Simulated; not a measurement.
Reactions of `CCOCF`.

Gas-phase electronic energies from the program, PBE0-D4/def2-TZVP geometries. CCSD(T)/CBS adds triple-zeta CCSD(T) − MP2 to the extrapolated MP2 energy (def2 sets, frozen cores). This one scheme is used for every species, atoms too. Double bonds are as drawn, so ΔE can hold a change between cis and trans. DFT in def2-TZVPP. B3LYP here is the variant with VWN-RPA as its local correlation; programs differ in this. Open shells (•) are unrestricted, without spin–orbit coupling. Spin–orbit coupling would lower the free atoms: a little for C, F, O. def2 core potentials past Kr. Bonds to Sb are less sure, by a few kJ/mol each and by 10 to 20 or more in all where they break to atoms, as the def2 sets lack core-valence functions. One conformer a species, not always the lowest.

```tsv
reaction	CCSD(T)/CBS(def2) (eV)
`CCOCF` → `[CH2]F`• + `CC[O]`•	4.41
`CCOCF` + `C/C=[CH]/[AlH2]` → `CC/C=[CH]/[AlH2]` + `COCF`	0.14
`CCOCF` → `CC(O)CF`	-0.24
`CCOCF` → 3 C• + F• + 7 H• + O•	?
`CCOCF` + H–F → `FCOCF` + CH₄	?
`CCOCF` → `COCF` + `[CH2]` (triplet)	4.65
`CCOCF` + NH₃ → `CCOCN` + H–F	?
`CCOCF` + `[OH][SbH][SiH3]` → `CC[O][SbH][SiH3]` + `OCF`	0.11
`CCOCF` + `CCC(=O)O` → `CCOCOC(=O)CC` + H–F	0.03
`CCOCF` + `CCF` → `FCCCOCF` + CH₄	-0.06
```

Fill in the missing values. (Best estimate.)

The calculation gave: `CCOCF` → 3 C• + F• + 7 H• + O•: +48.22 eV; `CCOCF` + H–F → `FCOCF` + CH₄: +0.22 eV; `CCOCF` + NH₃ → `CCOCN` + H–F: -0.04 eV.

Largest T1 diagnostic: 0.018, for `CC[O]`•.

Wall-clock times of runs on species here (2 to 21 atoms): PBE0-D4/def2-TZVPP single point (20 runs), 0.15 to 21 s each on 2 to 4 threads, plus one NVIDIA H100 GPU for 3 of the runs; PBE0-D4/def2-TZVP vibrational analysis (15 runs), 1.2 s to 2.5 min each on 2 to 4 threads. They ran on various AMD EPYC and Arm Neoverse processors (where recorded). Some hosts and some GPUs were shared, and the program was a development build.
